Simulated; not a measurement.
Program: an electronic-structure code.

Input:

```yaml
crystal:
  periodic: [false, false, false]
  atoms:
    - { symbol: C, position_ang: [-1.167496, 0.223939, -1.324855] }
    - { symbol: Si, position_ang: [-0.043955, 0.00849, -0.049964] }
    - { symbol: "N", position_ang: [0.68145, -1.479303, 0.43207] }
    - { symbol: "N", position_ang: [0.571192, 1.238769, 0.989593] }
    - { symbol: H, position_ang: [-1.701592, -0.626741, -1.773192] }
    - { symbol: H, position_ang: [-1.390628, 1.219783, -1.735264] }
    - { symbol: H, position_ang: [0.748055, -1.733326, 1.420008] }
    - { symbol: H, position_ang: [0.606166, -2.300308, -0.170606] }
    - { symbol: H, position_ang: [1.568948, 1.290199, 1.206304] }
    - { symbol: H, position_ang: [-1.017496, 0.323939, -1.324855] }
basis:
  gaussian: { orbitals: def2-SVP }
hamiltonian:
  xc: pbe
neb:
  order_check: false
  images: 7
  f_tol: 0.03
  max_iterations: 8
  spring: 0.1
  final_atoms:
    - { symbol: C, position_ang: [-1.16793564, 0.22459628, -1.32596653] }
    - { symbol: Si, position_ang: [-0.04454172, 0.00877437, -0.05109117] }
    - { symbol: "N", position_ang: [0.68122774, -1.47864232, 0.43180089] }
    - { symbol: "N", position_ang: [0.57062862, 1.2380247, 0.98966125] }
    - { symbol: H, position_ang: [-1.70223076, -0.62650218, -1.77373619] }
    - { symbol: H, position_ang: [-1.3907982, 1.22051721, -1.73687509] }
    - { symbol: H, position_ang: [0.74846463, -1.72952426, 1.42061323] }
    - { symbol: H, position_ang: [0.60613501, -2.30125348, -0.16859194] }
    - { symbol: H, position_ang: [0.13107021, 2.15963405, 1.00491897] }
    - { symbol: H, position_ang: [1.56796812, 1.28437761, 1.20926558] }
  initial_path: idpp
```

Launched with:

```bash
$ dft run input.yaml --threads 1 --pin off --max-ram 2048MiB --backend cpu --events-out ev --progress --plain --runs-dir out
```

What happens when this is run, and what is wrong with the input?

The last atom was typed 0.18 Å from the first. The program accepted the input, but its numbers aren't properties of this system. The run was cut off at its time limit.

```
WARN: NEB end point (image 0): max|allowed force component| = 1.656e3 eV/Å (the criterion of neb.relax_end_points is 1.000e-2). That is over neb.f_tol: it is no minimum, so the barrier can be far off. Relax it first
NEB end point (image 8): max|allowed force component| = 4.473e-3 eV/Å (the criterion of neb.relax_end_points is 1.000e-2)
NEB iter   1: max|band force component| = 6.700e1 eV/Å  barrier→ = 0.0000 eV  barrier← = 233.2483 eV  Δτ_max = 0.2000 Å  (314 SCF iters)
NEB iter   2: max|band force component| = 4.135e1 eV/Å  barrier→ = 0.0000 eV  barrier← = 233.2483 eV  Δτ_max = 0.2000 Å  (239 SCF iters)
NEB iter   3: max|band force component| = 1.511e1 eV/Å  barrier→ = 0.0000 eV  barrier← = 233.2483 eV  Δτ_max = 0.2000 Å  (236 SCF iters)
NEB iter   4: max|band force component| = 6.282e0 eV/Å  barrier→ = 0.0000 eV  barrier← = 233.2483 eV  Δτ_max = 0.2000 Å  (227 SCF iters)
Error: SIGTERM received: run cancelled behind 393 evaluations of the mean field
```

The PBE/def2-SVP path search behind this (10 atoms in its input) was stopped at its time limit after 90 s of wall time on one thread of Arm Neoverse V1, with a peak memory of 0.12 GiB. The host was shared, so the time is rough. The program was a development build.
